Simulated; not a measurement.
Zr X, configuration [Ar] 3d10 4s2 4p1. Calculated with a radial shooting solver on a logarithmic mesh with Libxc functionals: scalar-relativistic Kohn-Sham, r2SCAN, spin-polarised, spherical densities, finite nucleus; open shells are filled with parallel spins first (spin-orbit coupling, left out, can overturn this in heavy ions); meta-GGA in the generalised Kohn-Sham scheme; Fermi nuclear charge, rms radius 4.2694 fm.

Radial electron density D(r) = 4 pi r^2 rho(r):

r (bohr),D(r) (e/bohr),spin D(r)
0.004449,9.230,-0.0000883
0.005056,11.23,-0.0000886
0.005747,13.58,-0.0000768
0.006531,16.29,-0.0000436
0.007423,19.38,0.0000260
0.008437,22.83,0.000155
0.009513,26.36,0.000360
0.01081,30.37,0.000719
0.01229,34.50,0.00130
0.01397,38.60,0.00220
0.01587,42.44,0.00359
0.01804,45.78,0.00567
0.0205,48.35,0.00873
0.02312,49.85,0.0128
0.02628,50.33,0.0188
0.02986,49.66,0.0271
0.03394,48.01,0.0380
0.03858,45.78,0.0519
0.04384,43.60,0.0689
0.04943,42.25,0.0871
0.05618,42.21,0.108
0.06386,44.05,0.127
0.07258,47.75,0.141
0.08249,52.66,0.146
0.09375,57.54,0.138
0.1057,60.75,0.116
0.1201,61.42,0.0788
0.1365,58.64,0.0361
0.1552,52.92,0.00176
0.1764,45.91,-0.00613
0.2005,39.93,0.0276
0.226,37.02,0.0993
0.2569,37.49,0.205
0.292,40.68,0.302
0.3318,44.16,0.344
0.3771,45.26,0.301
0.4286,42.41,0.184
0.4872,35.85,0.0493
0.5493,27.83,-0.0149
0.6243,19.40,0.0571
0.7096,12.78,0.298
0.8064,8.539,0.652
0.9166,6.220,0.990
1.042,4.876,1.17
1.175,3.823,1.14
1.335,2.662,0.914
1.517,1.577,0.599
1.724,0.7677,0.318
1.96,0.2987,0.134
2.228,0.09070,0.0442
2.511,0.02316,0.0122
2.854,0.004039,0.00232
3.244,0.0005053,0.000316

D(r) has 3 maxima, at r = 0.0261, 0.115, 0.368 bohr, and minima at 0.0531, 0.237 bohr, inside which lie 2.05, 11.12 electrons.

Run time: the calculation behind this needed 0.23 s of wall time on one thread (processor not recorded).
